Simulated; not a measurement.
Ba II, 55 electrons, occupied as [Kr] 4d10 5s2 5p5.75 6s1.25 (fractional occupations, a model configuration). All-electron calculation, scalar-relativistic Kohn-Sham, r2SCAN, spin-polarised, spherical densities, finite nucleus; open shells are filled with parallel spins first (spin-orbit coupling, left out, can overturn this in heavy ions); meta-GGA in the generalised Kohn-Sham scheme; Fermi nuclear charge, rms radius 4.8378 fm. Program: a radial shooting solver on a logarithmic mesh with Libxc functionals.

Local quantities along the radius. ELF = 1/(1 + alpha^2) is the electron localisation function; alpha = (tau - tau_W)/tau_unif compares the Pauli kinetic energy density with that of the uniform gas (summed over spins). tau is taken from the large components.

```
   r/bohr * ELF (the largest magnitude, 1, reaches the edge; | marks zero)
  0.00261 |                                                      *
 0.003062 |                                                      *
 0.003565 |                                                      *
  0.00415 |                                                      *
 0.004832 |                                                      *
 0.005625 |                                                      *
 0.006548 |                                                      *
 0.007684 |                                                      *
 0.008946 |                                                      *
  0.01041 |                                                      *
  0.01212 |                                                     *
  0.01411 |                                                    *
  0.01656 |                                                   *
  0.01928 |                                               *
  0.02245 |                                         *
  0.02613 |                               *
  0.03042 |                      *
   0.0357 |                 *
  0.04156 |                 *
  0.04838 |                       *
  0.05633 |                              *
  0.06557 |                                     *
  0.07695 |                                        *
  0.08958 |                                       *
   0.1043 |                                *
   0.1214 |                       *
   0.1413 |                 *
   0.1645 |                    *
   0.1931 |                              *
   0.2248 |                                      *
   0.2617 |                                         *
   0.3047 |                                     *
   0.3547 |                       *
   0.4162 |          *
   0.4845 |              *
   0.5641 |                                *
   0.6567 |                                         *
   0.7645 |                                        *
   0.8971 |                               *
    1.044 |                  *
    1.216 |              *
    1.415 |                      *
    1.648 |                                    *
    1.934 |                                         *
    2.251 |                                     *
    2.621 |                     *
    3.051 |        *
    3.552 |      *
    4.135 |                    *
    4.852 |                                        *
    5.649 |                                                    *
    6.576 |                                                      *
    7.656 |                                                      *
    8.912 |                                                      *
    10.46 |                                                      *
    12.18 |                                                      *
```

On this mesh the ELF has minima near r = 0.036, 0.14, 0.42, 1.2, 3.6 bohr, which separate the shells, and maxima near 0.0010 (1.00), 0.077 (0.75), 0.26 (0.76), 0.66 (0.76), 1.9 (0.77).

The run behind this took 0.41 s on one thread (processor not recorded).
